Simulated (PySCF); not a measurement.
Finite-field polarisability of Ta²⁺ (tantalum, charge +2)

[Xe] 4f14 5d3, high-spin 4F determinant. Computed with PySCF 2.14 in ANO-RCC-VTZP (8s7p5d3f2g1h, 104 functions), with the spin-free X2C one-electron Hamiltonian (Gaussian nucleus). Frozen: [Xe] 4f14. Energy changes in a uniform field (μhartree):

```csv
axis,F (au),HF,MP2,CCSD,CCSD(T)
x,0.0042,-101.332,-102.116,-103.046,-103.090
x,0.0084,-405.373,-408.504,-412.227,-412.400
y,0.0042,-101.332,-102.116,-103.046,-103.090
y,0.0084,-405.373,-408.504,-412.227,-412.400
z,0.0042,-101.332,-102.116,-103.046,-103.090
z,0.0084,-405.373,-408.504,-412.227,-412.400
```

Task: Derive α along x at CCSD(T) from the two fields.

Result: With ΔE = −αF²/2 − γF⁴/24, α = −(16 ΔE(F) − ΔE(2F))/(6F²) = 11.69 bohr³.

Task: And the mean polarisability at each level?

Result: HF 11.49, MP2 11.58, CCSD 11.68, CCSD(T) 11.69 bohr³.

Spin-orbit coupling, absent here, splits the open shell strongly.

The basis has no added diffuse functions, which lowers α.
